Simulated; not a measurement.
Results of a calculation; reference values are marked as such.
Q: Ionisation of neutral actinium, [Rn] 6d1 7s2, to [Rn] 7s2 as the strength of local exchange is varied. Level of theory: Dirac Kohn-Sham, Slater X-alpha exchange (alpha = 2/3 is LDA exchange), no correlation, spin-unpolarised, spherical densities, point nucleus; open shells fill j = l - 1/2 first (a radial shooting solver on a logarithmic mesh with Libxc functionals).

| alpha | E(Ac) (hartree) | exchange (hartree) | IE (eV) | -e of the level emptied (eV) | <r> of it (bohr) |
|---|---|---|---|---|---|
| 0.559 | -25694.5288 | -357.7491 | 3.722 | 1.046 (6d3/2) | 3.851 |
| 0.667 | -25763.7398 | -428.0168 | 4.476 | 1.628 (6d3/2) | 3.587 |
| 0.68 | -25772.0834 | -436.5000 | 4.571 | 1.703 (6d3/2) | 3.560 |
| 0.745 | -25813.8413 | -478.9967 | 5.059 | 2.096 (6d3/2) | 3.434 |
| 0.888 | -25905.9460 | -572.9626 | 6.208 | 3.053 (6d3/2) | 3.207 |
| 0.892 | -25908.5270 | -575.6003 | 6.242 | 3.082 (6d3/2) | 3.201 |
| 0.954 | -25948.5657 | -616.5508 | 6.772 | 3.535 (6d3/2) | 3.118 |
| ? | -25701.5696 | -364.8890 | 3.796 | 1.101 (6d3/2) | 3.821 |

Which alpha was used in the last row?

A: alpha = 0.57. NIST Atomic Spectra Database: 5.380 eV (measured). The Delta-SCF value meets it near alpha = 0.78. Spin polarisation and multiplet splitting are left out, so open shells lie too high by an amount that depends on their filling.

Beside tabulated values, note that spin-unpolarised runs miss the spin-polarisation part of the exchange energy of open shells.

Timing: 16 timed runs behind this took 0.15 to 0.16 s of wall time each (median 0.15 s), on one thread (processor not recorded).
